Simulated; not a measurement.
Values are calculated unless marked as measured or tabulated.
He II, configuration 1s1 (the NIST ground configuration).

Level of theory: scalar-relativistic Kohn-Sham, LDA (Slater exchange, Perdew-Wang correlation), spin-polarised, spherical densities, point nucleus; open shells are filled with parallel spins first (a radial shooting solver on a logarithmic mesh with Libxc functionals).

Energy parts (hartree):
part                    energy
total                 -1.94186
kinetic                1.92410
electron-nucleus      -3.92301
Hartree                0.60951
exchange-correlation  -0.55247

Orbitals (lengths in bohr, moments of r in powers of bohr; r(max) is where P^2 peaks):
orbital  occ.  eigenvalue (hartree)  r(max)     <r>
1s up       1              -1.51052  0.5051  0.7715
2s up       0              -0.21338   3.032   3.700
2p up       0              -0.18487   2.476   3.323

The highest occupied level is 1s up at -41.103 eV. Spin moment in Bohr magnetons: 1. The density falls to 0.001 e/bohr^3 at r = 2.01 bohr. Summed over all electrons, <r^2> = 0.7997 bohr^2, which gives a Langevin (diamagnetic) susceptibility term of -0.633 x 10^-6 cm^3/mol.

The calculation behind this took 0.03 s of wall time on one thread (processor not recorded).
